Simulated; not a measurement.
Born–Oppenheimer molecular dynamics of CH6BFO (10 atoms, charge 0, multiplicity 1). It starts at the highest image of a converged band. Of that band: Neighbouring images differ by up to 1.3 eV, so the band resolves the path poorly. A vibrational analysis at the climbing image gives one clearly imaginary mode, 1408i cm⁻¹: a first-order saddle point.

The calculation used RKS PBE0-D4/6-31G* in the program.

```json
{
 "ensemble": "NVE (velocity Verlet)",
 "time step": "0.5 fs",
 "steps asked": "200",
 "starting velocities drawn for": "300 K",
 "seed": "7760"
}
```

First frame:

```xyz
10
Properties=species:S:1:pos:R:3
B -0.001 0.260 0.077
H 0.003 -0.422 1.279
C 1.377 0.034 -0.659
H 1.458 -0.989 -1.040
H 1.452 0.706 -1.525
H 2.251 0.212 -0.019
F -1.162 -0.019 -0.549
O -0.123 1.648 0.826
H 0.734 2.100 0.794
H -0.034 0.601 1.483
```

Task: How far do the bonds stretch over the last three quarters of this one trajectory? (Pairs bonded in most of those frames.)

Result: 
```
  bond  mean (Å)  spread (Å)  shortest  longest
 B1–C3     1.578       0.044      1.49     1.68
 B1–F7     1.338       0.029      1.28     1.39
 B1–O8     1.372       0.060      1.28     1.48
H2–H10     0.757       0.056      0.67     0.83
 C3–H4     1.097       0.010      1.08     1.12
 C3–H5     1.108       0.025      1.06     1.15
 C3–H6     1.098       0.008      1.08     1.11
 O8–H9     0.967       0.016      0.94     0.99
```

Mean temperature of the second half: 1709 K. The conserved energy stayed within 0.46 meV per atom of its start (net change -0.2 meV per atom), so the integration is sound. The kinetic energy rose, since the run started high on the potential surface and went downhill. It ends in pieces (CH4BFO + H2), so much of that is their flight and rotation, not heat. A run of 0.1 ps of so small a system gives no equilibrium averages. The orbitals stay closed-shell, which can raise the energy where a bond breaks towards radicals; this wasn't checked here.

Run time: 8.1 min on 1 thread of Arm Neoverse V1, with other jobs on the host, peak memory 0.13 GiB.
